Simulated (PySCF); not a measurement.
AgF, charge +1, doublet, at a GFN2-xTB geometry (such geometries of metal compounds can be far from the true shape) (the multiplicity is a formal guess) (core potentials on Ag).

Here is a job for PySCF.
```python
from pyscf import gto, scf, dft

mol = gto.M(
    atom='''
Ag   -0.000000   -0.000000   -0.305452
F     0.000000    0.000000    1.595138
''',
    basis='def2-svpd',
    ecp={'Ag': 'def2-svpd'},
    charge=1,
    spin=1,
    verbose=4,
)

mf = dft.UKS(mol)
mf.xc = 'b3lyp'
mf.kernel()
```

**Question.** What does this run give for the HOMO energy, total energy, nuclear repulsion energy, Mulliken (on the basis functions themselves) charges in atom order, number of basis functions?

**Answer.** 
The HOMO energy is -16.72 eV and the total energy is -246.3550 Eh. The nuclear repulsion energy is 47.6112 Eh and the Mulliken (on the basis functions themselves) charges in atom order comes out as Ag1 1.18, F2 -0.18. The number of basis functions is 57.

These values belong to the state on which the SCF converged, which isn't shown to be the lowest.
